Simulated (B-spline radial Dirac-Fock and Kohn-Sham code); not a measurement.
# Fr⁺: photoemission with 73.1 eV photons

System: Fr⁺, configuration [Xe] 4f14 5d10 6s2 6p6.

These are calculated numbers from a radial finite-basis atomic code; the model is Dirac-Hartree-Slater photoionisation with all multipoles and Dirac-Fock thresholds. The asymmetry parameter β is from the dipole term alone. Kinetic energies are from the vacuum level.

```tsv
subshell	electrons	binding (eV)	kinetic (eV)	σ (kb)	β
5d5/2	6	68.45	4.65	31200	0.31
6s	2	40.74	32.36	64.9	-0.64
6p1/2	2	24.82	48.28	350	1.59
6p3/2	4	19.83	53.27	294	0.74
```

Branching ratios of the spin-orbit partners (statistical value in brackets): 6p 0.84 (2.00).

At such low photon energies correlation between channels can change these cross sections by tens of per cent.

Run: 5.6 s of CPU time on 1 thread of Neoverse-V1 (shared host), peak memory 0.49 GiB.
